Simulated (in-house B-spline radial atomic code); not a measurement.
Ionising Th⁴⁸⁺ with different functionals

Computed with an all-electron radial atomic-structure program (B-spline basis): scalar-relativistic (spin-free X2C) Hamiltonian, Fermi nucleus of rms radius 5.7848 fm, spin-polarised at highest spin, spherical fractional occupations for the functionals. The ionisation energy is the difference of two self-consistent energies, [Kr] 4d6 → [Kr] 4d5, without Breit or QED terms; ε is the level of the shell that loses the electron (its least bound occupied spin orbital). There is no spin-orbit coupling in this Hamiltonian.

Hybrids are left out here: with spherical fractional occupations of an open shell their exact exchange keeps a self-interaction that integer-occupation calculations don't have.

```tsv
method	rung	ΔSCF (eV)	-ε(4d) (eV)
PW91	GGA	?	?
OLYP	GGA	2686.9	2652.6
RPBE	GGA	2683.6	2649.2
SCAN	meta-GGA	?	?
```

**Question.** What does PW91 give?

**Answer.** ΔSCF 2684.1 eV, and -ε(4d) = 2649.6 eV.

**Question.** What does SCAN give?

**Answer.** ΔSCF 2681.4 eV, and -ε(4d) = 2647.6 eV.

**Question.** How do they compare with the NIST value?

**Answer.** NIST lists 2669 eV ± 4 (tabulated theory, ground level to ground level). Errors run from +12.4 to +17.9 eV. The correlated functionals all miss on the same side by more than they spread, so the cause is common to them (spin-orbit coupling, Breit-QED terms, multiplet and fine-structure energies, or a listed next ion that isn't the cheapest removal here) and closeness doesn't rank the functionals.

Run times: 4 timed runs behind this needed 0.21 to 0.31 s of wall time each, on one thread (processor not recorded).
